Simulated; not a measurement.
Ideal-gas functions of C2HFZn (`C#[C][Zn][F]`) at 600 K and 1 bar, from a frequency run at PBE0-D4/def2-TZVP.

Molar mass 109.42 g/mol, point group C∞v (symmetry number 1), electronic degeneracy 1, moments of inertia 219.378 u Å². Harmonic wavenumbers (cm⁻¹, unscaled): 115, 115, 282, 282, 491, 711, 749, 749, 2148, 3460.

Use S(trans) = R[1.5 ln M + 2.5 ln T − 1.1517]; rotational temperatures θ = 24.2544 K / I; S(rot) = R[ln(T/σθ) + 1]; for each mode x = 1.438777 ν̃/T, S = R[x/(eˣ − 1) − ln(1 − e⁻ˣ)] and H = RT x/(eˣ − 1); 1 cm⁻¹ = 0.0119627 kJ/mol; R = 8.31446 J/(mol·K).

Question: By hand: the entropy, in J/(mol·K).

Answer: Translation 181.9. Rotation: θ = 0.1106 K, giving 79.8. Vibration, mode by mode: 19.05, 19.05, 11.72, 11.72, 7.42, 4.82, 4.48, 4.48, 0.30, 0.02, in all 83.1. Electronic 0.0. Sum 344.8 J/(mol·K).

Question: By hand: H − E and G − E in kJ/mol, counted from the electronic energy.

Answer: Zero-point energy ½ × 9102 × 0.0119627 = 54.4; thermal vibration 23.9; translation, rotation and pV give 3.5 RT = 17.5. H − E = 95.8 kJ/mol, and G − E = 95.8 − 600 × 344.8/1000 = -111.1 kJ/mol.

Vibration gives 24 % of the entropy, 38.1 J/(mol·K) of it from the modes under 150 cm⁻¹: soft modes count most, and the harmonic formula is weakest for them.

Wall times of runs on this molecule (5 atoms): PBE0-D4/def2-TZVP relaxation, 18 s; PBE0-D4/def2-TZVP vibrational analysis, 67 s. They ran on 2 threads of Arm Neoverse V1. The hosts were shared with other jobs. The program was a development build.
